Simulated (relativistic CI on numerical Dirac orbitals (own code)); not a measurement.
Level scheme of Fl111+

These numbers are calculated, not measured: Dirac-Coulomb-Breit CI, separate exchange-only KLI orbitals for each configuration, QED by a radiative potential, unscaled Slater integrals (own radial code, finite nucleus).

Configurations in the expansion (outside the closed core 1s2): 2s, 2p, 3s, 3p, 3d, 4s, 4p, 4d, 4f, 5s, 5p, 5d, 5f, 5g. Levels of other configurations are missing.

The lowest level is 2s ²S1/2, with 100 % of that term; Hund's rules for 2s give ²S with J = 1/2, in agreement.

```tsv
No.	Configuration	Term	J	E (eV)	%	Next component (%)	Landé g	jj configuration (%)
1	2s	²S	1/2	0.0	100		1.852	2s (100)
2	2p	²P°	1/2	258.9	100		0.514	2p1/2 (100)
3	2p	²P°	3/2	13207.3	100		1.241	2p3/2 (100)
4	3s	²S	1/2	33771.5	100		1.939	3s (100)
5	3p	²P°	1/2	33820.6	100		0.603	3p1/2 (100)
6	3p	²P°	3/2	37691.3	100		1.292	3p3/2 (100)
7	3d	²D	3/2	37693.7	100		0.758	3d3/2 (100)
8	3d	²D	5/2	38491.1	100		1.162	3d5/2 (100)
9	4s	²S	1/2	44926.5	100		1.968	4s (100)
10	4p	²P°	1/2	44943.5	100		0.632	4p1/2 (100)
11	4p	²P°	3/2	46538.9	100		1.310	4p3/2 (100)
12	4d	²D	3/2	46540.5	100		0.776	4d3/2 (100)
13	4f	²F°	5/2	46880.9	100		0.835	4f5/2 (100)
14	4d	²D	5/2	46881.8	100		1.178	4d5/2 (100)
15	4f	²F°	7/2	47038.1	100		1.122	4f7/2 (100)
16	5s	²S	1/2	49835.1	100		1.981	5s (100)
17	5p	²P°	1/2	49843.0	100		0.645	5p1/2 (100)
18	5p	²P°	3/2	50641.9	100		1.319	5p3/2 (100)
19	5d	²D	3/2	50642.8	100		0.785	5d3/2 (100)
20	5f	²F°	5/2	50817.4	100		0.843	5f5/2 (100)
21	5d	²D	5/2	50817.8	100		1.186	5d5/2 (100)
22	5g	²G	7/2	50898.3	100		0.875	5g7/2 (100)
23	5f	²F°	7/2	50898.5	100		1.129	5f7/2 (100)
24	5g	²G	9/2	50945.5	100		1.098	5g9/2 (100)
```

Energies count from the lowest computed level; ° marks odd parity. Filled j subshells are mostly left out of the jj labels.

The mean weight of the leading LS term, summed over parents, in these 24 levels is 100 %, and that of the leading jj configuration (from the same eigenvectors) 100 %.

At this charge energies of transitions that change n are usually good to better than 1 %, and those within a shell (Δn = 0) to a few per cent.

Timing: the calculation behind this needed 0.47 s of wall time on one thread (processor not recorded).
